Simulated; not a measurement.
The first iterations of a band of CH4B2O3S (11 atoms, charge 0, multiplicity 1).

Method: RKS BLYP/def2-SVP.

| Item | Value |
| --- | --- |
| movable images | 7 |
| climbing image | yes |
| spring | 5.0 eV/Å² |
| optimiser | quadratic models (default) |
| start path | through a guess of the saddle point |
| force threshold | 0.03 eV/Å |
| iteration limit | 60 |
| end points | relaxed |

First end point:

```xyz
11
Properties=species:S:1:pos:R:3
O -1.842 -2.152 -0.077
B -0.939 -1.144 0.038
O 0.022 -0.905 -0.982
B 0.884 0.123 -0.728
C 0.703 0.851 0.691
O 0.623 2.261 0.666
S -0.837 -0.014 1.470
H -1.725 -2.657 -0.906
H 1.705 0.449 -1.559
H 1.545 0.612 1.376
H -0.075 2.518 0.031
```

Last end point:

```xyz
11
Properties=species:S:1:pos:R:3
O -1.732 -2.328 0.028
B -0.907 -1.243 -0.002
O 0.035 -0.913 -0.885
B 0.781 0.359 -0.637
C 0.164 0.965 0.709
O 0.522 2.090 1.306
S -1.096 0.037 1.438
H -1.567 -2.919 -0.734
H 1.995 0.191 -0.446
H 0.628 1.205 -1.531
H 1.243 2.499 0.773
```

| iteration | highest image above the first end (eV) | largest band force component (eV/Å) |
| --- | --- | --- |
| 1 | 16.387 | 35.186 |
| 2 | 5.869 | 5.721 |
| 3 | 4.759 | 2.772 |
| 4 | 4.434 | 1.552 |
| 5 | 4.751 | 0.897 |
| 6 | 4.793 | 0.953 |
| 7 | 4.813 | 1.099 |
| 8 | 4.813 | 0.927 |
| 9 | 4.742 | 0.812 |

Problem. Does the band converge within its limit, and where does its top end?

Solution. It converged. It ended after 28 iterations with the highest image 3.896 eV above the first end. The profile has 2 maxima (images 3, 7) with wells between them (image 6): this band takes more than one step, which may be the mechanism or a detour left from its start path. Neighbouring images differ by up to 3.1 eV, so the band resolves the path poorly. A vibrational analysis at the climbing image gives one clearly imaginary mode, 1735i cm⁻¹: a first-order saddle point. The orbitals stay closed-shell, which can raise the energy where a bond breaks towards radicals; this wasn't checked here.

The run took 6.1 min on 2 threads of Intel(R) Xeon(R) 6975P-C (Granite Rapids) (shared host), peak memory 0.2 GiB.
